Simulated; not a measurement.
The numbers below are computed, except where a source is named.
Ionisation of neutral hassium, [Rn] 5f14 6d6 7s2, to Hs+, [Rn] 5f14 6d5 7s2, under several functionals. Non-relativistic Kohn-Sham, spin-polarised, spherical densities, point nucleus; open shells are filled with parallel spins first (spin-orbit coupling, left out, can overturn this in heavy ions); a radial shooting solver on a logarithmic mesh with Libxc functionals. The NIST Atomic Spectra Database gives 7.6 eV (semi-empirical). Rank these functionals by the error of their Delta-SCF ionisation energy: revTPSS; exchange-only B88; exchange-only PBE; XLYP; B86b exchange with PBE correlation; RPBE; Wu-Cohen GGA; OLYP; LDA (Slater exchange, Perdew-Wang correlation); BLYP.

Answer. From best to worst: exchange-only PBE 10.065 eV (+2.465); exchange-only B88 10.066 eV (+2.466); OLYP 11.062 eV (+3.462); RPBE 11.180 eV (+3.580); revTPSS 11.235 eV (+3.635); BLYP 11.336 eV (+3.736); B86b exchange with PBE correlation 11.344 eV (+3.744); XLYP 11.357 eV (+3.757); Wu-Cohen GGA 11.407 eV (+3.807); LDA (Slater exchange, Perdew-Wang correlation) 11.746 eV (+4.146). Relativity is left out here, which matters for elements this heavy. Open shells are spherical and high-spin; term and fine-structure splittings are not resolved.

Timing: 20 timed runs behind this took 0.3 to 0.54 s of wall time each (median 0.44 s), on one thread (processor not recorded).
